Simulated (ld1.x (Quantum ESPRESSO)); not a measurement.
Scattering properties, TM semilocal potential for Pm (Z = 61)

ld1.x (Quantum ESPRESSO) 7.5 input, shortened:

```
&input
   title='Pm', zed=61., rel=1, dft='PBE', iswitch=3,
   config='[Xe] 4f5 5d0 6s2 6p0'
 /
 &inputp
   pseudotype=1, tm=.true., lloc=3,
   nlcc=.false.
 /
4
5S  1  0   2.00   0.00  1.55  1.55  0.0
5P  2  1   6.00   0.00  2.50  2.50  0.0
5D  3  2   0.00   0.00  3.50  3.50  0.0
4F  4  3   5.00   0.00  0.85  0.85  0.0
 &test
   configts(1)='4f5 5s2 5p6 5d0 6s2 6p0'
 /
```

Occupied shells without a wave of their own: 6s. They enter only through the test configuration that unscreens the potential.

The phase is arctan(r·u′/u) with u = r·R(r), unwrapped; energies in Ry, scanned from -5 to 5 Ry. A pole is an energy at which the radial function vanishes at the test radius. The pseudo phase is shifted by a multiple of π to meet the all-electron one at the reference energy, and phase errors are pseudo minus all-electron; the curves can meet again beyond the range given. Levels narrower than the energy grid can be missing from the lists of poles.

Q: For each channel, where are the poles, and over which energies does the pseudopotential scatter like the atom?

A:

| channel | radius (bohr) | reference energy (Ry) | poles, all-electron | poles, pseudo | unbroken range about the reference energy with phases within 0.05 rad | phase error 1 Ry above the reference energy (rad) |
| --- | --- | --- | --- | --- | --- | --- |
| s | 3.79 | -3.08 | -3.06, 0.89 | -3.06, 0.85 | below 2.2 | -0.000 |
| p | 3.79 | -1.67 | -1.63, 1.70 | -1.64, 1.50 | below -0.1 | -0.004 |
| d | 3.79 | -0.13 | 0.20, 3.24 | 0.20, 3.30 | below 1.1 | +0.016 |
| f | 3.79 | -0.16 | -0.14, 2.10 | -0.14, 2.10 | below 3.5 | +0.002 |

Phases in the d channel:

```tsv
E (Ry)	all-electron	pseudo
-5.00	1.452	1.452
-4.48	1.445	1.445
-3.96	1.437	1.437
-3.44	1.427	1.427
-2.92	1.414	1.414
-2.40	1.396	1.397
-1.88	1.372	1.372
-1.36	1.331	1.332
-0.84	1.244	1.245
-0.32	0.709	0.711
0.20	-1.570	-1.567
0.72	-1.824	-1.814
1.24	-2.328	-2.250
1.76	-4.149	-4.056
2.28	-4.541	-4.521
2.80	-4.656	-4.646
3.32	-4.721	-4.715
3.84	-4.777	-4.772
4.36	-4.846	-4.843
4.88	-4.987	-4.994
```

Cost: the calculation behind this took 3.9 s (wall time) on one thread (processor not recorded).
